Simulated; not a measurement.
All-electron atom: Cf28+ in [Xe] 4f14 5d2 (the NIST ground configuration). All-electron calculation, scalar-relativistic Kohn-Sham, BLYP, spin-polarised, spherical densities, finite nucleus; open shells are filled with parallel spins first (spin-orbit coupling, left out, can overturn this in heavy ions); Fermi nuclear charge, rms radius 5.84 fm (estimated from 0.836 A^(1/3) + 0.57 fm). Program: a radial shooting solver on a logarithmic mesh with Libxc functionals.

Normalised radial functions P(r) = r R(r), r in bohr:

r,4f down
0.0005831,0.0000
0.0007593,0.0000
0.0009887,0.0000
0.001287,0.0000
0.001676,0.0000
0.002183,0.0000
0.002842,0.0000
0.003701,0.0000
0.004819,0.0000
0.006275,0.0001
0.008171,0.0003
0.01064,0.0007
0.01385,0.0018
0.01804,0.0046
0.02349,0.0112
0.03059,0.0268
0.03983,0.0614
0.05186,0.1335
0.06753,0.2720
0.08794,0.5113
0.1145,0.8705
0.1491,1.3142
0.1942,1.7193
0.2528,1.8996
0.3292,1.7213
0.4286,1.2355
0.5582,0.6680
0.7268,0.2521
0.9464,0.0595
1.232,0.0076
1.605,0.0004
2.089,0.0000

4f down: eigenvalue -1256.1 eV, 0 radial nodes, <r> = 0.309 bohr, 90 % of the charge inside 0.472 bohr.

Cost: the run behind this took 0.24 s of wall time on one thread (processor not recorded).
